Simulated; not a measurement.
Reactions of CH₅AlGeO, SMILES `O=[CH][GeH2][AlH2]`.

Computed with an electronic-structure code on PBE0-D4/def2-TZVP structures; ΔE is electronic, products minus reactants. CBS: MP2 limit from def2 TZ/QZ plus the TZ coupled-cluster correction, frozen cores. This one scheme is used for every species, atoms too. DFT in def2-TZVPP. B3LYP here is the variant with VWN-RPA as its local correlation; programs differ in this. Open shells (•) are unrestricted, without spin–orbit coupling. Spin–orbit coupling would lower the free atoms: a little for Al, C, O; clearly for Ge. def2 core potentials past Kr. For Ga, Ge, Sn outer-core shells are correlated without core-valence functions, so the limit isn't a true one: a few kJ/mol of doubt a bond, and 10 to 20 or more in all where bonds break to atoms. Scalar relativity is left out up to krypton. One conformer a species, not always the lowest. Close contacts that the SMILES don't draw, and that count in the energies: S···Al 2.49 Å in `O[SiH]([AlH2])S`; H···Al 1.99 Å in `[AlH2][CH]1[SiH2]B1[SiH3]`.

| reaction | CCSD/CBS(def2) (kJ/mol) | PBE-D4 (kJ/mol) | B3LYP-D4 (kJ/mol) |
| --- | --- | --- | --- |
| `O=[CH][GeH2][AlH2]` + `NBCF` → `FC[BH][GeH2][AlH2]` + `NC=O` | 86 | 74 | 85 |
| `O=[CH][GeH2][AlH2]` → Al• + C• + Ge• + 5 H• + O• | 2720 | 2797 | 2749 |
| `O=[CH][GeH2][AlH2]` + `O[SiH](S)Cl` → `O=[CH][GeH2][Cl]` + `O[SiH]([AlH2])S` | 70 | 48 | 61 |
| `O=[CH][GeH2][AlH2]` + `[SiH3]B1C[SiH2]1` → `[AlH2][CH]1[SiH2]B1[SiH3]` + `O=[CH][GeH3]` | -57 | -54 | -50 |
| `O=[CH][GeH2][AlH2]` + `B[C](=C)[SnH3]` → `C=[C]([AlH2])[SnH3]` + `[BH2][GeH2][CH]=O` | 51 | 56 | 55 |
| `O=[CH][GeH2][AlH2]` + NH₃ → `[NH2][GeH2][CH]=O` + `[AlH3]` | 35 | 52 | 38 |
| `O=[CH][GeH2][AlH2]` + CH₃NH₂ → `CNC=O` + `[AlH2][GeH3]` | -78 | -87 | -86 |
| `O=[CH][GeH2][AlH2]` + `BN([SiH3])[SiH3]` → `[BH2][GeH2][CH]=O` + `[AlH2][N]([SiH3])[SiH3]` | 58 | 67 | 63 |
| `O=[CH][GeH2][AlH2]` + `[OH][GaH2]` → `[AlH2][O][GaH2]` + `O=[CH][GeH3]` | -123 | -99 | -122 |
| `O=[CH][GeH2][AlH2]` + `[CH3][SnH2][CH2][SiH3]` → `O=[CH][GeH2][SiH3]` + `[CH3][SnH2][CH2][AlH2]` | 3 | 2 | 4 |

Give the CCSD(T)/CBS values in the same order. (Best estimate.)

Computed: 86, 2767, 66, -60, 51, 37, -78, 58, -120, 2 kJ/mol.

Largest T1 diagnostic: 0.018, for Al•.

Wall-clock times of runs on species here (4 to 14 atoms): PBE-D4/def2-TZVPP single point (26 runs), 0.35 to 3.9 s each on 2 to 4 threads, plus one NVIDIA H100 GPU for one of the runs; B3LYP-D4/def2-TZVPP single point (26 runs), 0.4 to 8 s each on 2 to 4 threads, plus one NVIDIA H100 GPU for one of the runs; PBE0-D4/def2-TZVP relaxation (26 runs), 1.1 s to 1.8 min each on 2 to 4 threads, plus one NVIDIA H100 GPU for one of the runs; PBE0-D4/def2-TZVP vibrational analysis (19 runs), 6 s to 3.9 min each on 2 to 4 threads. They ran on various AMD EPYC, Arm Neoverse and Intel Xeon processors (where recorded). Some hosts and some GPUs were shared with other jobs. The program was a development build.
